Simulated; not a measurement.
Pa III, configuration [Rn] 5f2 6d1 (the NIST ground configuration).

Calculated with a radial shooting solver on a logarithmic mesh with Libxc functionals: scalar-relativistic Kohn-Sham, PBEsol, spin-polarised, spherical densities, point nucleus; open shells are filled with parallel spins first (spin-orbit coupling, left out, can overturn this in heavy ions).

Energy parts (hartree):
| part | energy |
|---|---|
| total | -27198.5729 |
| kinetic | 31881.3649 |
| electron-nucleus | -68727.5811 |
| Hartree | 10103.3989 |
| exchange-correlation | -455.7556 |

Orbitals (lengths in bohr, moments of r in powers of bohr):
| orbital | occ. | eigenvalue (hartree) | <r> |
|---|---|---|---|
| 1s down | 1 | -4153.811 | 0.01386 |
| 1s up | 1 | -4153.811 | 0.01386 |
| 2s up | 1 | -773.7900 | 0.05823 |
| 2s down | 1 | -773.7894 | 0.05823 |
| 2p up | 3 | -644.9817 | 0.05413 |
| 2p down | 3 | -644.9811 | 0.05413 |
| 3s up | 1 | -194.9532 | 0.1502 |
| 3s down | 1 | -194.9475 | 0.1502 |
| 3p up | 3 | -159.1164 | 0.1543 |
| 3p down | 3 | -159.1104 | 0.1543 |
| 3d up | 5 | -127.5911 | 0.1403 |
| 3d down | 5 | -127.5863 | 0.1403 |
| 4s up | 1 | -49.63871 | 0.3259 |
| 4s down | 1 | -49.63436 | 0.3259 |
| 4p up | 3 | -37.93269 | 0.3507 |
| 4p down | 3 | -37.92891 | 0.3507 |
| 4d up | 5 | -26.00504 | 0.3643 |
| 4d down | 5 | -26.00090 | 0.3643 |
| 4f up | 7 | -13.29425 | 0.3623 |
| 4f down | 7 | -13.28814 | 0.3622 |
| 5s up | 1 | -11.30640 | 0.6820 |
| 5s down | 1 | -11.28551 | 0.6814 |
| 5p up | 3 | -7.71631 | 0.7685 |
| 5p down | 3 | -7.68857 | 0.7675 |
| 5d up | 5 | -3.90687 | 0.9077 |
| 5d down | 5 | -3.87089 | 0.9060 |
| 6s up | 1 | -2.17426 | 1.508 |
| 6s down | 1 | -2.12563 | 1.507 |
| 6p up | 3 | -1.31514 | 1.848 |
| 6p down | 3 | -1.26623 | 1.848 |
| 5f up | 2 | -0.57495 | 1.537 |
| 6d up | 1 | -0.53212 | 2.764 |
| 5f down | 0 | -0.52789 | 1.537 |
| 6d down | 0 | -0.48685 | 2.798 |

The highest occupied level is 6d up at -14.480 eV. The density falls to 0.001 e/bohr^3 at r = 4.07 bohr.

Timing: the run behind this took 0.5 s (wall time) on one thread of Arm Neoverse N1. The host was shared with other jobs, which can slow a run.
